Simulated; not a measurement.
Reaction (hydrogenolysis of the Si–C bond): `C=C[SiH](Cl)S[SiH2]Cl` + H₂ → `Cl[SiH2]S[SiH2]Cl` + `C=C`

Computed with an electronic-structure code on PBE0-D4/def2-TZVP structures; ΔE is electronic, products minus reactants. CCSD(T)/CBS is the MP2 limit (def2-TZVPP, def2-QZVPP) plus CCSD(T) − MP2 in def2-TZVPP, frozen cores. This one scheme is used for every species. Functionals use def2-TZVPP. Each species was taken in one conformer, which may not be the lowest.

| level | ΔE (kJ/mol) | difference from CCSD(T)/CBS |
| --- | --- | --- |
| PBE-D4 | 1.3 | 5.0 |
| r2SCAN-D4 | -0.4 | 3.3 |
| PBE0 | -13.7 | -10.0 |
| HF/def2-TZVPP | -37.8 | -34.1 |
| HF/def2-QZVPP | -38.2 | -34.5 |
| MP2/def2-QZVPP | 5.0 | 8.7 |
| SCS-MP2/def2-QZVPP | -4.7 | -1.0 |
| HF/CBS(def2) | -38.3 | -34.6 |
| MP2/CBS(def2) | 6.0 | 9.7 |
| CCSD/CBS(def2) | -10.7 | -7.0 |
| CCSD(T)/CBS | -3.7 | 0 |

Largest T1 diagnostic among the species: 0.011.

In def2-TZVPP, CCSD(T) changes the Hartree–Fock value by +32.1 kJ/mol (the triples alone add +7.0 kJ/mol) and MP2 changes it by +41.8 kJ/mol. The D4 term adds +19.2 kJ/mol with B3LYP and +11.2 kJ/mol with PBE0; it sums over pairs of atoms, weighted by their polarisabilities, and B3LYP, whose exchange is more repulsive, gets the larger term.

B3LYP here is the variant with VWN-RPA as its local correlation; programs differ in this.

CCSD(T)/CBS has its own doubt, a few kJ/mol and more with outer-core shells, so smaller differences from it don't rank the levels.

Wall times of runs on species here (2 to 13 atoms): PBE0-D4/def2-TZVPP single point (4 runs), 0.05 to 8 s each on 2 threads, plus one NVIDIA H100 GPU for one of the runs; PBE0-D4/def2-TZVP relaxation (4 runs), 0.15 to 27 s each on 2 threads, plus one NVIDIA H100 GPU for 2 of the runs. The processor was AMD EPYC 7R13 (where recorded). Some hosts and some GPUs were shared, and the program was a development build.
